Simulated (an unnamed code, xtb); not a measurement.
**Two isomers of C5H6N2O2**

Structure X is `Cn1cnc(C(=O)O)c1`, a singlet and structure Y is `CC(=O)Oc1cnc[nH]1`, a singlet. Both are isolated molecules in the gas phase, relaxed with r2SCAN-D4/def2-SVP; the shapes shown needn't be the lowest conformers.

X (Å):

```xyz
15

C    -2.7372    0.7218   -3.2291
C    -2.4807   -0.1731   -0.8816
C    -0.3616   -0.2137   -0.6826
C     0.9853   -0.4043   -0.1261
C    -0.6134    0.2700   -1.9582
N    -1.9753    0.2919   -2.0752
N    -1.5377   -0.4838   -0.0277
O     2.0076   -0.1552   -0.7327
O     0.9772   -0.8854    1.1299
H    -2.4927    0.1074   -4.1089
H    -3.8072    0.6113   -3.0094
H    -2.5321    1.7779   -3.4614
H    -3.5568   -0.2551   -0.7148
H     1.9138   -0.9653    1.3792
H     0.0584    0.5856   -2.7541
```

Y (Å):

```yaml
atoms:
  - { symbol: C, position_ang: [0.9581, 0.4883, -1.8427] }
  - { symbol: C, position_ang: [-0.4033, 0.1028, -1.3537] }
  - { symbol: C, position_ang: [-1.4199, -1.5818, 0.0038] }
  - { symbol: C, position_ang: [-1.4634, -2.7036, 0.8047] }
  - { symbol: C, position_ang: [-3.4794, -1.9889, 0.6248] }
  - { symbol: N, position_ang: [-2.7598, -2.9387, 1.1806] }
  - { symbol: N, position_ang: [-2.7104, -1.1269, -0.1095] }
  - { symbol: O, position_ang: [-1.4395, 0.6776, -1.5948] }
  - { symbol: O, position_ang: [-0.3237, -1.0124, -0.5764] }
  - { symbol: H, position_ang: [1.4068, -0.3460, -2.4023] }
  - { symbol: H, position_ang: [0.8794, 1.3754, -2.4807] }
  - { symbol: H, position_ang: [1.6183, 0.6940, -0.9866] }
  - { symbol: H, position_ang: [-0.6306, -3.3331, 1.1156] }
  - { symbol: H, position_ang: [-4.5595, -1.8651, 0.7117] }
  - { symbol: H, position_ang: [-2.9686, -0.3051, -0.6500] }
```

Quicker runs give these differences E(Y) − E(X): GFN2-xTB +4.8 kJ/mol; HF/STO-3G −8.2 kJ/mol (at GFN2-xTB geometries); r2SCAN-D4/def2-SVP//GFN2-xTB +32.0 kJ/mol.

**Question.** Which of the two would you expect CCSD(T)/def2-SVP + ΔMP2/def2-TZVPP electronic energies to favour?

**Answer.** Structure X; the calculation gives E(Y) − E(X) = +43.0 kJ/mol.

The same difference at several levels:

```json
{"level": "GFN2-xTB", "geometry": "GFN2-xTB", "E(Y) − E(X) (kJ/mol)": "+4.8", "departure from the last row (kJ/mol)": "−38.3", "job, with rough time for the two": "optimisation"}
{"level": "HF/STO-3G", "geometry": "GFN2-xTB", "E(Y) − E(X) (kJ/mol)": "−8.2", "departure from the last row (kJ/mol)": "−51.3", "job, with rough time for the two": "single point, 0.48 s"}
{"level": "r2SCAN-D4/def2-SVP//GFN2-xTB", "geometry": "GFN2-xTB", "E(Y) − E(X) (kJ/mol)": "+32.0", "departure from the last row (kJ/mol)": "−11.1", "job, with rough time for the two": "single point, 4.5 s"}
{"level": "r2SCAN-D4/def2-SVP", "geometry": "r2SCAN-D4/def2-SVP", "E(Y) − E(X) (kJ/mol)": "+35.0", "departure from the last row (kJ/mol)": "−8.0", "job, with rough time for the two": "optimisation, 99 s"}
{"level": "HF/def2-SVP", "geometry": "r2SCAN-D4/def2-SVP", "E(Y) − E(X) (kJ/mol)": "+42.0", "departure from the last row (kJ/mol)": "−1.0", "job, with rough time for the two": "part of the CCSD(T) run"}
{"level": "MP2/def2-SVP", "geometry": "r2SCAN-D4/def2-SVP", "E(Y) − E(X) (kJ/mol)": "+50.9", "departure from the last row (kJ/mol)": "+7.9", "job, with rough time for the two": "part of the CCSD(T) run"}
{"level": "CCSD(T)/def2-SVP", "geometry": "r2SCAN-D4/def2-SVP", "E(Y) − E(X) (kJ/mol)": "+44.8", "departure from the last row (kJ/mol)": "+1.8", "job, with rough time for the two": "single point"}
{"level": "CCSD(T)/def2-SVP + ΔMP2/def2-TZVPP", "geometry": "r2SCAN-D4/def2-SVP", "E(Y) − E(X) (kJ/mol)": "+43.0", "departure from the last row (kJ/mol)": "", "job, with rough time for the two": "single point, 2.7 min"}
```

As drawn, Y has 1 C–O, 1 N–H in place of 1 C–N, 1 O–H.

HF/STO-3G puts the two in the other order. The largest departure from CCSD(T)/def2-SVP + ΔMP2/def2-TZVPP is that of HF/STO-3G, 51.3 kJ/mol. A small imaginary or near-zero mode remains, so no thermal terms are given. The last row adds to CCSD(T) the change of the MP2 difference between the two basis sets, here −1.8 kJ/mol.

The correlated steps freeze 9 core orbitals. Run with the unnamed code, xtb 6.7.1; the last row on 4 threads of Arm Neoverse V1 on a shared host.

Wall time of the runs with 15 atoms in the input: unnamed code (10 runs), 0.24 to 83 s each. They ran on 4 threads of Arm Neoverse V1. Each time covers all that its run computed. The machines were shared, and the unnamed code was a development build.
